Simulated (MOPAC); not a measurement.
MOPAC input (PM6):

```
PM6 FORCE THERMO(298,298) PRECISE LET UHF MS=0.5 GEO-OK AUX(PRECISION=9) THREADS=1
ClSn

Sn    0.00000000 1    0.00000000 1   -0.57393333 1
Cl   -0.00000000 1   -0.00000000 1    1.75291966 1
```

From the last part of the output:

```
    Cl    2   1.948866   1.948870

          HEAT OF FORMATION =      14.690868 KCALS/MOLE

          ZERO POINT ENERGY       0.498 KCAL/MOL

           NORMAL COORDINATE ANALYSIS (Total motion = 1 Angstrom)

   Root No.       1

                 1 Sig

                 348.1

           1   -0.2300
           2   -0.0000
           3    0.0000
           4    0.7700
           5   -0.0000
           6   -0.0000

           MASS-WEIGHTED COORDINATE ANALYSIS (NORMAL COORDINATES)

   Root No.       1

                 1 Sig

                 348.1

           1   -0.4796
           2   -0.0000
           3    0.0000
           4    0.8775
           5   -0.0000
           6   -0.0000

          DESCRIPTION OF VIBRATIONS

 VIBRATION          1    1Sig        ATOM PAIR     ENERGY CONTRIBUTION    RADIAL
 FREQUENCY           348.09         Sn1 -- Cl2        +100.0% (100.0%)    100.0%
 TRANSITION DIPOLE   5.1750
 TRAVEL (Ang.)       0.0842
 REDUCED MASS       27.2988
 EFFECTIVE MASS     50.2752
 FORCE CONSTANT      1.9489

      SYMMETRY NUMBER FOR POINT-GROUP C*v =  1

          SYSTEM IS A GROUND STATE

 ClSn

          MOLECULE IS LINEAR

          THERE ARE  1 GENUINE VIBRATIONS IN THIS SYSTEM
          THIS THERMODYNAMICS CALCULATION IS LIMITED TO
          MOLECULES WHICH HAVE NO INTERNAL ROTATIONS

                    CALCULATED THERMODYNAMIC PROPERTIES
                                          *
   TEMP. (K)   PARTITION FUNCTION   H.O.F.    ENTHALPY  HEAT CAPACITY ENTROPY
                                   KCAL/MOL   CAL/MOLE    CAL/K/MOL  CAL/K/MOL

 298.00  VIB.     0.1229D+01                   227.8011     1.5788     1.1740
         ROT.     0.1816D+04                   592.1869     1.9872    16.8999
         INT.     0.2232D+04                   819.9880     3.5660    18.0739
         TRA.     0.1850D+28                  1480.4672     4.9680    41.0056
         TOT.                       14.691    2300.4552     8.5340    59.0795

   *: NOTE: HEATS OF FORMATION ARE RELATIVE TO THE
            ELEMENTS IN THEIR STANDARD STATE AT 298K
              (=  Standard Enthalpy of Formation).

            Hvib:  Zero-point energy is not included.
                   frequencies of less than zero cm-1 are not included.
            Hrot = (3/2)RT
            Htra = (3/2)RT + pV = (5/2)RT

            Heat capacity is Cp, not Cv

          For more information, see: HTTP://OpenMOPAC.net/Manual/thermochemistry.html

           FORCE CONSTANT IN CARTESIAN COORDINATES (Millidynes/A)

    ATOM   CHEMICAL       X               Y               Z
   NUMBER   SYMBOL  FORCE CONSTANT  FORCE CONSTANT  FORCE CONSTANT

      1      Sn        1.948866        0.000278        0.000278
      2      Cl        1.948866        0.000278        0.000278

 **********************
 *                    *
 * JOB ENDED NORMALLY *
 *                    *
 **********************

 == MOPAC DONE ==
```
